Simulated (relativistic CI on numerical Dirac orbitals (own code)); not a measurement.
## Calculated levels, No VII

Method of calculation: Dirac-Coulomb-Breit CI, separate exchange-only KLI orbitals for each configuration, a model potential for QED, unscaled Slater integrals (own radial code, finite nucleus).

CI space (outside the closed core [Xe] 4f14): 5d10.5f10.6s2.6p6, 5d10.5f12.6s2.6p4, 5d10.5f11.6s2.6p5, 5d10.5f9.6s2.6p6.6d, 5d10.5f9.6s2.6p6.7s, 5d10.5f10.6s2.6p5.7s, 5d10.5f9.6s2.6p6.7p, 5d10.5f10.6s.6p6.6d, 5d10.5f12.6p6, 5d10.5f12.6s.6p5, 5d10.5f11.6s.6p6, 5d10.5f9.6s2.6p6.8s, 5d10.5f9.6s2.6p6.8p, 5d10.5f9.6s2.6p6.9s, 5d9.5f11.6s2.6p6, 5d10.5f11.6p6.7s. Levels of other configurations are missing.

```
No.      Configuration  Term   J   E (eV)   %  Lifetime (s)          jj configuration (%)
 41  5d10.5f10.6s2.6p6    5G   2   7.3027  28      3.53e-03          5f5/2^4 5f7/2^6 (82)
 42  5d10.5f10.6s2.6p6    3L   7   7.4796  40      8.10e-03          5f5/2^4 5f7/2^6 (57)
 43  5d10.5f10.6s2.6p6    5D   1   7.5298  64      7.32e-03          5f5/2^5 5f7/2^5 (53)
 44  5d10.5f10.6s2.6p6    3F   3   7.6185  36      9.01e-03          5f5/2^5 5f7/2^5 (57)
 45  5d10.5f10.6s2.6p6    3M   9   7.7211  83      6.68e-03          5f5/2^4 5f7/2^6 (98)
 46  5d10.5f10.6s2.6p6    3H   6   7.7414  46      5.06e-03          5f5/2^4 5f7/2^6 (64)
 47  5d10.5f10.6s2.6p6    5D   0   7.9211  50      7.75e-03          5f5/2^4 5f7/2^6 (83)
 48  5d10.5f10.6s2.6p6    3G   4   7.9986  39      6.47e-03          5f5/2^5 5f7/2^5 (60)
 49  5d10.5f10.6s2.6p6    3H   5   8.0181  53      5.12e-03          5f5/2^5 5f7/2^5 (61)
 50  5d10.5f10.6s2.6p6    5D   3   8.2807  40      6.43e-03          5f5/2^4 5f7/2^6 (70)
 51  5d10.5f10.6s2.6p6    3F   2   8.3985  36      5.72e-03          5f5/2^4 5f7/2^6 (61)
 52  5d10.5f10.6s2.6p6    3H   5   8.4794  60      4.14e-03          5f5/2^4 5f7/2^6 (67)
 53  5d10.5f10.6s2.6p6    3I   5   8.5594  29      2.18e-03          5f5/2^4 5f7/2^6 (47)
 54  5d10.5f10.6s2.6p6    3K   7   8.5685  52      6.82e-03          5f5/2^4 5f7/2^6 (39)
 55  5d10.5f10.6s2.6p6    3F   4   8.6521  47      3.68e-03          5f5/2^4 5f7/2^6 (61)
 56  5d10.5f10.6s2.6p6    3K   8   8.7471  40      8.98e-03          5f5/2^4 5f7/2^6 (51)
 57      5f11(4I°).6p5    5K   9   8.7497  93      6.47e-02          5f7/2^5 6p3/2^3 (83)
 58  5d10.5f10.6s2.6p6    3G   3   8.9896  52      3.83e-03          5f5/2^4 5f7/2^6 (48)
 59  5d10.5f10.6s2.6p6    3D   1   9.2453  46      2.49e-03          5f5/2^3 5f7/2^7 (87)
 60  5d10.5f10.6s2.6p6    3P   2   9.2526  35      2.14e-03          5f5/2^4 5f7/2^6 (66)
 61  5d10.5f10.6s2.6p6    3I   6   9.2597  46      4.31e-03          5f5/2^4 5f7/2^6 (66)
 62      5f11(4I°).6p5    5I   8   9.3206  49      8.03e-03          5f7/2^5 6p3/2^3 (68)
 63  5d10.5f10.6s2.6p6    3H   4   9.5992  34      2.85e-03          5f5/2^4 5f7/2^6 (66)
 64  5d10.5f10.6s2.6p6    3M   8   9.6249  40      4.94e-03          5f5/2^4 5f7/2^6 (48)
 65  5d10.5f10.6s2.6p6    3H   5   9.6454  48      2.58e-03          5f5/2^4 5f7/2^6 (63)
 66  5d10.5f10.6s2.6p6    1D   2   9.7335  34      2.77e-03          5f5/2^3 5f7/2^7 (73)
 67  5d10.5f10.6s2.6p6    1I   6   9.8513  33      1.20e-02          5f7/2^5 6p3/2^3 (36)
 68  5d10.5f10.6s2.6p6    3F   3   9.8881  53      2.09e-03          5f5/2^3 5f7/2^7 (67)
 69  5d10.5f10.6s2.6p6    1N  10   9.9757  92      8.08e-03          5f5/2^4 5f7/2^6 (92)
 70      5f11(4I°).6p5    3I   7  10.0354  37      5.11e-03          5f7/2^5 6p3/2^3 (70)
 71  5d10.5f10.6s2.6p6    3H   6  10.0808  25      5.70e-03          5f5/2^4 5f7/2^6 (32)
 72  5d10.5f10.6s2.6p6    3K   6  10.2084  50      4.33e-03          5f5/2^4 5f7/2^6 (61)
 73  5d10.5f10.6s2.6p6    3G   4  10.2828  49      5.38e-03          5f5/2^5 5f7/2^5 (46)
 74  5d10.5f10.6s2.6p6    3H   4  10.3187  46      3.97e-03          5f5/2^4 5f7/2^6 (68)
 75  5d10.5f10.6s2.6p6    3F   3  10.3550  45      3.22e-03          5f5/2^3 5f7/2^7 (53)
 76  5d10.5f10.6s2.6p6    3D   2  10.4105  22      2.68e-03          5f5/2^3 5f7/2^7 (40)
 77      5f11(2H°).6p5    3I   7  10.5419  46      9.87e-03          5f7/2^5 6p3/2^3 (60)
 78  5d10.5f10.6s2.6p6    3G   5  10.6647  27      6.41e-03          5f7/2^5 6p3/2^3 (50)
 79      5f11(4F°).6p5    5G   6  10.8073  50      2.88e-03          5f7/2^5 6p3/2^3 (78)
 80      5f11(2P°).6p5    3D   3  10.8146  29      8.28e-03          5f7/2^5 6p3/2^3 (86)
 81  5d10.5f10.6s2.6p6    1K   7  10.8973  38      3.12e-03          5f5/2^3 5f7/2^7 (63)
 82  5d10.5f10.6s2.6p6    1L   8  11.0844  49      3.64e-03          5f5/2^4 5f7/2^6 (40)
 83  5d10.5f10.6s2.6p6    3I   6  11.0868  38      3.62e-03          5f5/2^3 5f7/2^7 (39)
 84  5d10.5f10.6s2.6p6    3G   5  11.1424  20      5.68e-03          5f7/2^5 6p3/2^3 (32)
 85  5d10.5f10.6s2.6p6    3G   3  11.1684  42      2.68e-03          5f5/2^5 5f7/2^5 (54)
 86      5f11(4G°).6p5    3F   4  11.2077  33      5.07e-03          5f7/2^5 6p3/2^3 (81)
 87      5f11(2D°).6p5    3P   1  11.2384  31      9.51e-03          5f7/2^5 6p3/2^3 (94)
 88  5d10.5f10.6s2.6p6    3I   7  11.3212  61      5.21e-03          5f5/2^4 5f7/2^6 (79)
 89  5d10.5f10.6s2.6p6    3D   1  11.3877  56      5.79e-03          5f5/2^5 5f7/2^5 (76)
 90      5f11(4I°).6p5    5K   8  11.4227  56      3.15e-03  5f5/2^5 5f7/2^6 6p3/2^3 (70)
 91  5d10.5f10.6s2.6p6    1F   3  11.4272  53      4.65e-03          5f5/2^4 5f7/2^6 (60)
 92  5d10.5f10.6s2.6p6    3G   5  11.4448  36      4.73e-03          5f5/2^4 5f7/2^6 (53)
 93  5d10.5f10.6s2.6p6    1S   0  11.5314  41      1.41e-03          5f5/2^4 5f7/2^6 (58)
 94      5f11(2H°).6p5    3G   5  11.6359  19      4.80e-03          5f7/2^5 6p3/2^3 (50)
 95  5d10.5f10.6s2.6p6    3H   4  11.6594  29      2.10e-03          5f5/2^3 5f7/2^7 (48)
 96  5d10.5f10.6s2.6p6    3P   0  11.7207  43      6.24e-03          5f7/2^5 6p3/2^3 (43)
 97      5f11(2H°).6p5    3H   6  11.7377  36      6.83e-03          5f7/2^5 6p3/2^3 (47)
 98  5d10.5f10.6s2.6p6    1D   2  11.7977  44      4.37e-03          5f5/2^4 5f7/2^6 (44)
 99      5f11(2P°).6p5    3D   3  11.8385  22      4.83e-03          5f7/2^5 6p3/2^3 (54)
100      5f11(4I°).6p5    5I   7  11.9056  35      2.59e-03  5f5/2^5 5f7/2^6 6p3/2^3 (65)
101      5f11(4I°).6p5    5H   6  12.0122  33      3.05e-03  5f5/2^5 5f7/2^6 6p3/2^3 (79)
102  5d10.5f10.6s2.6p6    3H   5  12.0245  32      4.05e-03          5f5/2^3 5f7/2^7 (24)
103  5d10.5f10.6s2.6p6    3D   2  12.0543  27      2.47e-03          5f5/2^3 5f7/2^7 (37)
104  5d10.5f10.6s2.6p6    1I   6  12.3776  73      4.69e-03          5f5/2^4 5f7/2^6 (68)
105      5f11(4I°).6p5    3H   5  12.4037  39      4.20e-03  5f5/2^5 5f7/2^6 6p3/2^3 (60)
106  5d10.5f10.6s2.6p6    1G   4  12.4730  26      3.17e-03          5f7/2^5 6p3/2^3 (29)
107      5f11(2D°).6p5    3P   0  12.4904  39      6.08e-03  5f5/2^5 5f7/2^6 6p3/2^3 (31)
108      5f11(2P°).6p5    3P   2  12.5418  37      5.88e-03          5f7/2^5 6p3/2^3 (70)
109  5d10.5f10.6s2.6p6    3D   3  12.5714  39      3.32e-03          5f5/2^4 5f7/2^6 (56)
110  5d10.5f11.6s2.6p5    3F   4  12.5885  16      2.44e-03          5f7/2^5 6p3/2^3 (35)
```

Energies count from the lowest computed level; lifetimes are radiative, by E1, M1, E2 decay to levels of this space only. Percentages are summed over parent terms; the parents shown are those of the largest component, closed shells are left out there. Filled j subshells are mostly left out of the jj labels.

The mean weight of the leading LS term, summed over parents, in these 70 levels is 42 %, and that of the leading jj configuration (from the same eigenvectors) 59 %, so jj coupling describes them better and the LS labels are nominal.

At this charge configurations can still be misplaced by up to about 7 % of their energy. Terms inside the open d or f shell come out 10 to 20 % too wide with unscaled integrals. Levels and lines within the n = 5 or 6 shells can be off by up to 10 % or somewhat more, and those that change n by about 2 %, since core polarisation is missing. Levels that differ in their count of f electrons can be misplaced by several ten thousand cm⁻¹, since the correlation energy of f electrons is missing or only estimated; rates across such gaps can be off by orders of magnitude.

LS names give the leading component of a level, which can be under half, so a name can repeat, a term be missing and a line seem to break the LS rules.

Timing: the calculation behind this took 18 s of wall time on one thread (processor not recorded).
